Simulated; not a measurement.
Reactions of `Cl[SiH2]I`.

Computed with an electronic-structure code on PBE0-D4/def2-TZVP structures; ΔE is electronic, products minus reactants. CCSD(T)/CBS is the MP2 limit (def2-TZVPP, def2-QZVPP) plus CCSD(T) − MP2 in def2-TZVPP, frozen cores. This one scheme is used for every species, atoms too. DFT in def2-TZVPP. Open shells (•) are unrestricted, without spin–orbit coupling. Spin–orbit coupling would lower the free atoms: a little for Cl, Si; strongly for I. def2 core potentials past Kr. Bonds to I are less sure, by a few kJ/mol each and by 10 to 20 or more in all where they break to atoms, as the def2 sets lack core-valence functions. Each species was taken in one conformer, which may not be the lowest.

```tsv
reaction	ωB97X-V (kJ/mol)	PBE-D4 (kJ/mol)
`Cl[SiH2]I` + `CO[SiH2][SiH](O)F` → `O[SiH](F)[SiH2]I` + `CO[SiH2]Cl`	-33	-35
`Cl[SiH2]I` + `CB[SiH2]N` → `C[SiH](Cl)I` + `B[SiH2]N`	-5	0
`Cl[SiH2]I` + `SS` → `SS[SiH2]Cl` + HI	20	17
`Cl[SiH2]I` + CH₃SH → `CS[SiH2]I` + HCl	30	22
`Cl[SiH2]I` + `[CH3][Al]([Cl])[O][SiH3]` → `Cl[SiH](Cl)I` + `[CH3][AlH][O][SiH3]`	78	72
`Cl[SiH2]I` + NH₃ → `N[SiH2]I` + HCl	34	36
`Cl[SiH2]I` + `CN[SiH2]O` → `CN([SiH2]O)[SiH2]Cl` + HI	15	23
`Cl[SiH2]I` + `CF` → `FC[SiH2]I` + HCl	111	107
`Cl[SiH2]I` → Cl• + 2 H• + I• + Si•	1368	1357
`Cl[SiH2]I` + H₂ → `[SiH3]I` + HCl	71	75
```

(1) Give the CCSD(T)/CBS values in the same order. (An estimate is asked.)

Largest T1 diagnostic: 0.012, for `CO[SiH2][SiH](O)F`.

## Answers

(1) Computed: -34, -7, 21, 26, 79, 35, 17, 113, 1374, 74 kJ/mol.

Wall times of runs on species here (2 to 14 atoms): PBE-D4/def2-TZVPP single point (24 runs), 0.1 to 4.4 s each on 2 to 4 threads, plus one NVIDIA H100 GPU for 2 of the runs; PBE0-D4/def2-TZVP vibrational analysis (21 runs), 0.15 s to 6.1 min each on 2 to 4 threads. They ran on various AMD EPYC, Arm Neoverse and Intel Xeon processors (where recorded). Some hosts and some GPUs were shared, and the program was a development build.
